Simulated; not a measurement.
An input meant for the cluster B2Mo2⁻ (charge -1, doublet).

```yaml
crystal:
  periodic: [false, false, false]
  atoms:
    - {symbol: Mo, position_ang: [-1.430114, -0.840971, -1.449609]}
    - {symbol: Mo, position_ang: [0.296756, 0.682484, 2.073639]}
    - {symbol: B, position_ang: [-0.207417, 2.680311, -1.057314]}
    - {symbol: B, position_ang: [1.340775, -2.521824, 0.433284]}
basis:
  gaussian: {orbitals: def2-TZVPD}
total_charge: -1
magnetization: {spin_polarized: true, initial_magnetization: 1}
hamiltonian: {xc: {name: SPW92}}
output: {forces: true}
```

```sh
$ dft run in.yaml --threads 4 --pin off --events-out ev --progress --plain --max-ram 3916MiB
```

Output, abridged:

```
Functional definition: SPW92
946 factors; their error is unknown
mean field evaluation 1: about -5019.8877 eV, gradient 1.7e1 eV
mean field evaluation 2: about -4756.4238 eV, gradient 1.4e2 eV
mean field evaluation 4: about -4929.2787 eV, gradient 1.2e2 eV
mean field evaluation 8: about -5022.2872 eV, gradient 1.2e0 eV
mean field evaluation 16: about -5026.7085 eV, gradient 1.8e0 eV
mean field evaluation 32: about -5026.9472 eV, gradient 1.6e-5 eV
mean field evaluation 64: about -5020.4182 eV, gradient 2.6e1 eV
mean field evaluation 96: about -5016.1892 eV, gradient 2.6e1 eV
mean field evaluation 128: about -5017.9382 eV, gradient 2.6e1 eV
mean field evaluation 160: about -5001.7715 eV, gradient 3.4e1 eV
mean field evaluation 192: about -4996.1328 eV, gradient 3.2e1 eV
mean field evaluation 224: about -5017.0075 eV, gradient 2.6e1 eV
mean field evaluation 256: about -5026.9360 eV, gradient 1.3e-1 eV
mean field evaluation 288: about -5026.9366 eV, gradient 2.1e-1 eV
mean field evaluation 320: about -5019.8877 eV, gradient 1.7e1 eV
mean field evaluation 352: about -5022.8849 eV, gradient 1.6e-1 eV
mean field evaluation 384: about -5022.9660 eV, gradient 9.8e-2 eV
mean field evaluation 416: about -5023.1340 eV, gradient 4.9e-3 eV
mean field evaluation 448: about -5023.0625 eV, gradient 7.4e-1 eV
mean field evaluation 480: about -5023.1330 eV, gradient 3.1e-3 eV
mean field evaluation 512: about -5022.7214 eV, gradient 3.6e0 eV
mean field evaluation 544: about -5022.6254 eV, gradient 4.5e-1 eV
mean field evaluation 576: about -5026.3006 eV, gradient 3.7e0 eV
mean field evaluation 608: about -5026.9110 eV, gradient 2.7e-1 eV
mean field evaluation 640: about -5026.1798 eV, gradient 1.8e0 eV
mean field evaluation 672: about -5026.9144 eV, gradient 1.3e-1 eV
mean field -5026.94716325 eV, -184.7369008622 hartree, gradient 3.3e-8 eV, S^2 6.070587; 21 other end points of the search recorded, 0 dependent functions left out
reference -5026.94720483 eV, -184.7369023903 hartree; 20, 19 occupied and 134, 135 virtual orbitals, 946 factors
WARN: the results are in doubt because the forces break the atoms' symmetry
Total energy: -5026.94720483 eV, -184.7369023903 hartree
Atom 0 at    -1.430114    -0.840971    -1.449609 Å, force     0.842517     0.442151     0.668004 eV/Å
Atom 1 at     0.296756     0.682484     2.073639 Å, force    -0.034336    -0.321794    -1.087372 eV/Å
Atom 2 at    -0.207417     2.680311    -1.057314 Å, force    -0.146069    -0.927177     0.458106 eV/Å
Atom 3 at     1.340775    -2.521824     0.433284 Å, force    -0.662113     0.806820    -0.038738 eV/Å
Dipole moment:    -0.452328    -0.073724     0.212504 e Å
In doubt: the forces break the atoms' symmetry
```

In this input the coordinates are in bohr but typed as ångström. The calculation finished and met its thresholds. The result belongs to that input, not to the species as meant.

In the def2 sets Mo takes a core potential; there is no spin–orbit coupling. The program marks the result for the charge -1 doublet as doubtful (asymmetric forces). The charge -1 doublet is spin-contaminated (final ⟨S²⟩ up to 6.07, 0.75 for a pure state).

The run behind this (4 atoms in its input) took 50 s on 4 threads of Arm Neoverse V1. The host was shared with other jobs. The program was a development build.
